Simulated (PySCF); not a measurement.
## A computed series M(CN)3

Computed with PySCF 2.14.0, PBE0, def2-SVP on the ligands, density fitting, scalar-relativistic core potentials, no spin-orbit coupling, vacuum. Each member is relaxed from one template within its symmetry. Distances are means of the shortest metal–ligand contacts, charges and spins Mulliken's; removal energies are rigid, with the ligand's formal charge and no counterpoise, so too large; for an anion taken off a cation in vacuum most of it is the attraction of opposite charges, and multiply charged cations can part far more cheaply with an electron moved from ligand to metal. lcecp potentials hold a fixed number of 4f electrons in the core, out of states, spins and gaps.

```
metal      basis on the metal  point group  M–CN (Å)  charge on M (e)  dipole (D)  removal of one CN (eV)  strongest infrared band, degenerate modes summed (cm⁻¹)    unstable modes (below −25 cm⁻¹)
    Y     def2-SVP with ECP28          D3h     2.319             1.36        0.00                    9.06                                                      408                                  0
   Ce  lcecp-1-SVP with ECP47          D3h     2.461             1.49        0.00                    8.46                                                        –                           1 (soft)
   Pm  lcecp-1-SVP with ECP50          D3h     2.412             1.46        0.00                    8.64                                                        –                           1 (soft)
   Gd  lcecp-1-SVP with ECP53          D3h     2.371             1.44        0.00                    8.83                                                      368  0 (lowest -20 cm⁻¹, within noise)
   Ho  lcecp-1-SVP with ECP56          D3h     2.333             1.41        0.00                    9.00                                                      374                                  0
   Bi     def2-SVP with ECP60          C3v     2.222             1.06        6.40                    9.39                                                      396                                  0
```

Q: What does the calculation give for Yb, lcecp-1-SVP with ECP59?

A: point group: D3h, M–CN (Å): 2.299, charge on M (e): 1.38, dipole (D): 0.00, removal of one CN (eV): 9.17, strongest infrared band, degenerate modes summed (cm⁻¹): 2288, unstable modes (below −25 cm⁻¹): 0.
```xyz
7

Yb    0.0000    0.0000    0.0000
C     2.2992    0.0000    0.0000
N     3.4652    0.0000    0.0000
C    -1.1496    1.9911    0.0000
N    -1.7326    3.0010    0.0000
C    -1.1496   -1.9911    0.0000
N    -1.7326   -3.0010    0.0000
```

From Ce to Yb the M–CN distance shrinks by 0.16 Å, the lanthanide contraction, and the energy to remove one CN rises by 0.71 eV.

Members with unstable modes aren't minima as they stand: saddle points kept by symmetry or, where the modes are soft, flat surfaces and noise. Moved off a saddle point of the template and relaxed again: Bi. One start shape was tried for each, so a minimum needn't be the lowest isomer.

Timing: 25 timed runs behind this (inputs of 7 atoms) took 0.7 to 69 s of wall time each (median 24 s), on 2 threads of various AMD EPYC and Arm Neoverse processors. The hosts were shared, so the times are rough.
